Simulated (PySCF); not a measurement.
## ThC: frontier orbitals

PBE0 at R = 1.977 Å; Th ANO-RCC-VDZP, C ANO-RCC-VDZP; spin-free X2C with a Gaussian nucleus (PySCF 2.14). State: triplet, about 0.3 electrons in the 5f shell (Mulliken). Only the outer orbitals are listed, counted within each symmetry.

```csv
spin,orbital,occ.,ε (eV),on Th (%),main shells (%)
α,16σ,1,-25.43,89,89 Th p
α,9π,1,-24.62,99,99 Th p
α,9π,1,-24.62,99,99 Th p
α,17σ,1,-12.56,33,"66 C s, 15 Th d"
α,18σ,1,-5.72,40,"51 C p, 31 Th d, 10 C s"
α,10π,1,-5.47,54,"49 Th d, 46 C p"
α,10π,1,-5.47,54,"49 Th d, 46 C p"
α,19σ,1,-4.76,100,"81 Th s, 11 Th d"
α,5δ,0,-2.03,100,98 Th d
α,5δ,0,-2.03,100,98 Th d
α,11π,0,-1.22,94,"65 Th p, 18 Th d, 10 Th f"
β,16σ,1,-24.77,89,90 Th p
β,9π,1,-24.33,99,99 Th p
β,9π,1,-24.33,99,99 Th p
β,17σ,1,-11.36,37,"63 C s, 16 Th d, 9 Th s"
β,10π,1,-5.21,53,"46 C p, 46 Th d"
β,10π,1,-5.21,53,"46 C p, 46 Th d"
β,18σ,0,-2.51,100,"82 Th s, 13 Th d"
β,19σ,0,-1.93,61,"33 C p, 31 Th d, 29 Th p"
β,5δ,0,-1.32,100,98 Th d
```

Problem. Which are the highest filled and the lowest empty level, where do they sit, and how wide is the gap?

Solution. Highest filled α 19σ at -4.76 eV (in %: 81 Th s, 11 Th d); lowest empty β 18σ at -2.51 eV (in %: 82 Th s, 13 Th d); the gap at PBE0 is 2.25 eV.

```json
{
 "bond order (Mayer)": "3.17",
 "⟨S²⟩": "2.010",
 "charge on Th (Mulliken, basis-dependent)": "0.04",
 "charge on Th (Löwdin, basis-dependent)": "0.18",
 "dipole moment (positive dipole means Th(−)C(+))": "-5.00 D",
 "polarisability along the bond": "108.6 bohr³",
 "polarisability across the bond": "121.9 bohr³"
}
```

Spin–orbit coupling is left out, which matters for elements this heavy, above all for dissociation energies. With d or f electrons several states lie close, and the lowest PBE0 determinant need not be the measured ground state.
